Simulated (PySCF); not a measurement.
Magnetic shielding above rings: a mixed set.

Probes without a nucleus sit at each ring's centroid and 1 Å off its mean plane on both sides; NICS is minus the shielding there, NICSzz its component along the normal. Level: GIAO PBE0/pcSseg-1 (PySCF, non-relativistic, gas phase) on the GFN2-xTB geometries, one conformer each. Atom numbers follow the mapped SMILES.

**Question.** Order these rings by mean NICS(1)zz, lowest (most negative) first (ppm).
A. ring C4–N5–C6–C7–C8–N9 in `[F:1][CH:2]([F:3])[c:4]1[n:5][cH:6][cH:7][cH:8][n:9]1`
B. ring C2–C3–C4–C6–N8–N9 in `[CH3:1][c:2]1[cH:3][c:4]([F:5])[c:6]([F:7])[n:8][n:9]1`
C. ring Si4–S5–C6–C7–S8 in `[O:1]=[CH:2][O:3][SiH:4]1[S:5][CH2:6][CH2:7][S:8]1`
D. ring Si3–Si4–Si5–Si6 in `[CH3:1][S:2][Si@@H:3]1[SiH2:4][SiH2:5][Si@H:6]1[CH3:7]`
E. ring C2–C3–C4–C5–S6 in `[Cl:1][c:2]1[cH:3][cH:4][cH:5][s:6]1`
F. ring C3–O4–C5–C6–O8 in `[CH3:1][O:2][C@@H:3]1[O:4][CH2:5][C@@H:6]([CH3:7])[O:8]1`
G. ring N3–C4–C5–N6–C7 in `[Cl:1][SiH2:2][n:3]1[cH:4][cH:5][n:6][cH:7]1`

**Answer.** G (-30.3), A (-28.0), B (-25.8), E (-24.5), F (-7.7), C (-2.7), D (3.2).

```csv
SMILES,ring,NICS(0),NICS(1),NICS(1)zz,HOMA,rms pucker (Å),ring atoms with four or more neighbours
Cl[SiH2]n1ccnc1,5-membered ring with 2 N; formal bonds all aromatic,-12.3,-11.2,-30.3,0.85,0.00,0
FC(F)c1ncccn1,6-membered ring with 2 N; formal bonds all aromatic,-6.4,-11.2,-28.0,0.99,0.00,0
Cc1cc(F)c(F)nn1,6-membered ring with 2 N; formal bonds all aromatic,-8.6,-11.3,-25.8,0.95,0.00,0
Clc1cccs1,5-membered ring with S; formal bonds all aromatic,-12.6,-10.6,-24.5,0.77,0.00,0
CO[C@@H]1OC[C@@H](C)O1,5-membered ring with 2 O; formal bonds all single,-9.9,-3.7,-7.7,–,0.14,3
O=CO[SiH]1SCCS1,5-membered ring with 2 S and Si; formal bonds all single,-8.9,-5.1,-2.7,–,0.24,3
CS[Si@@H]1[SiH2][SiH2][Si@H]1C,4-membered ring with 4 Si; formal bonds all single,1.3,-1.3,3.2,–,0.08,4
```

NICS(0) gives another order. The isotropic NICS(1) gives another order. Over the 4 rings with a HOMA value its correlation coefficient with NICS(1)zz is -0.23. HOMA uses Krygowski's 1993 parameters; it is left out where a ring has a four-coordinate atom, a triple bond, no multiple bond or a kind of bond without parameters. NICS(1) and NICS(1)zz are means over the two faces.

Run times: 7 timed runs behind this (PBE0/pcSseg-1 NMR shielding; inputs of 9 to 19 atoms) took 13 to 61 s of wall time each (median 38 s), on one thread of various AMD EPYC, Arm Neoverse and Intel Xeon processors (where recorded). Some hosts were shared with other jobs.
